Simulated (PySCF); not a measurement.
Geometry:
| atom | x (Å) | y (Å) | z (Å) |
| --- | --- | --- | --- |
| In1 | 0.668 | 0.060 | -1.407 |
| O2 | 0.574 | 0.025 | 1.013 |
| C3 | -0.397 | -0.043 | 1.749 |
| C4 | -0.216 | -0.081 | 3.234 |
| C5 | -1.791 | -0.092 | 1.199 |
| H6 | -0.762 | 0.756 | 3.697 |
| H7 | -0.660 | -1.006 | 3.636 |
| H8 | 0.848 | -0.030 | 3.493 |
| H9 | -1.879 | -0.965 | 0.534 |
| H10 | -1.957 | 0.796 | 0.569 |
| H11 | -2.560 | -0.142 | 1.980 |
| C12 | 2.837 | 0.133 | -1.541 |
| H13 | 3.161 | 0.058 | -2.591 |
| H14 | 3.289 | -0.704 | -0.988 |
| H15 | 3.231 | 1.076 | -1.132 |
| C16 | -0.498 | 1.901 | -1.614 |
| H17 | -1.566 | 1.705 | -1.798 |
| H18 | -0.116 | 2.505 | -2.452 |
| H19 | -0.406 | 2.516 | -0.704 |
| C20 | -0.355 | -1.856 | -1.683 |
| H21 | 0.016 | -2.360 | -2.589 |
| H22 | -1.444 | -1.734 | -1.793 |
| H23 | -0.161 | -2.530 | -0.833 |

Geometry: PBE0-D3(BJ)/def2-SVP; GIAO shifts from PySCF 2.14.0 with density-fitted response routines, gas phase, scalar relativity only through the core potential, averaged over equivalent atoms.

At KT2/pcSseg-1 (def2-TZVP on In) (244 basis functions, 66 s wall time on 1 thread of an Intel Xeon 6975P-C, shared host):
```tsv
atoms	δ (ppm)
O2	566.8
C3	207.3
C4/C5	31.3
C12/C16/C20	-7.0
H6/H7/H8/H9/H10/H11	2.25
H13/H14/H15/H17/H18/H19/H21/H22/H23	-0.22
```

Scale: H2O for 17O (330.66 ppm); 13C (183.22 ppm), 1H (31.18 ppm) against TMS (reference shieldings calculated alike).

**Question.** What do these become at PBE0/pcSseg-1 (def2-TZVP on In)?

**Answer.** 
```json
{"atoms": "O2", "δ at PBE0/pcSseg-1 (def2-TZVP on In)": "606.8", "change": "+40.0"}
{"atoms": "C3", "δ at PBE0/pcSseg-1 (def2-TZVP on In)": "223.6", "change": "+16.3"}
{"atoms": "C4/C5", "δ at PBE0/pcSseg-1 (def2-TZVP on In)": "32.2", "change": "+0.9"}
{"atoms": "C12/C16/C20", "δ at PBE0/pcSseg-1 (def2-TZVP on In)": "-9.0", "change": "-2.0"}
{"atoms": "H6/H7/H8/H9/H10/H11", "δ at PBE0/pcSseg-1 (def2-TZVP on In)": "2.29", "change": "+0.04"}
{"atoms": "H13/H14/H15/H17/H18/H19/H21/H22/H23", "δ at PBE0/pcSseg-1 (def2-TZVP on In)": "-0.31", "change": "-0.09"}
```

δ = σ(ref) − σ, references computed at the same level: H2O for 17O (334.56 ppm); 13C (184.41 ppm) and 1H (31.27 ppm) against TMS.

The largest change is at O2 (oxygen bonded to C, In). Cost: 244 basis functions, 60 s wall time on 1 thread of an Intel Xeon 6975P-C, shared host. The order of the carbon signals is the same at both levels.

In is described by an effective core potential, so it has no shielding of its own here; spin–orbit effects on the atoms bonded to it, which can be large, are absent, and the values of these neighbours are rough. Unscaled 17O shifts of doubly bonded oxygen tend to come out too high, by tens of ppm or more. Experimental scales use liquid or dissolved standards, which lie at an offset from isolated H2O (liquid H2O: subtract about 36 ppm).
